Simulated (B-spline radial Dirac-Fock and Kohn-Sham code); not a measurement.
Rn³⁰⁺: eigenvalues, ΔSCF and the reference

System: radon as Rn³⁰⁺ in the configuration [Kr] 4d10 4f10.

The density-functional columns are spherical, spin-unpolarised Dirac-Kohn-Sham results without Breit or QED terms: −ε is minus the orbital energy of the initial state and ΔSCF the difference of two total energies. The reference in the last column comes from relaxed Dirac-Fock hole states (ΔSCF) with Breit and QED corrections and a finite nucleus. All numbers are from a radial atomic solver, in eV; a selection of levels is shown. For the 1s level of heavy atoms much of the gap between ΔSCF and the reference is the Breit and QED part, -581.7 eV here; for other levels the error of the functional can be larger.

| level | LDA −ε | LDA ΔSCF | Dirac-Fock |
| --- | --- | --- | --- |
| K | 99254.0 | 99963.9 | 99390.0 |
| L1 | 18845.5 | 18994.4 | 19041.5 |
| L2 | 18185.6 | 18374.3 | 18318.8 |
| L3 | 15436.3 | 15591.8 | 15598.3 |
| M1 | 5331.2 | 5387.0 | 5449.9 |
| M2 | 5029.4 | 5088.7 | 5126.3 |
| M3 | 4404.8 | 4458.5 | 4501.8 |
| M4 | 3910.4 | 3972.4 | 3984.3 |
| M5 | 3779.3 | 3839.3 | 3855.4 |
| N1 | 1940.1 | 1970.4 | 2005.8 |
| N2 | 1806.0 | 1836.5 | 1861.8 |
| N3 | 1638.4 | 1667.0 | 1693.6 |
| N4 | 1420.1 | 1448.9 | 1460.1 |
| N5 | 1387.5 | 1415.8 | 1427.7 |
| N6,7 | 1100.5 | 1129.9 | 1128.4 |

Values without a named source are computed, but for edge energies of neutral atoms, which are taken from tables.
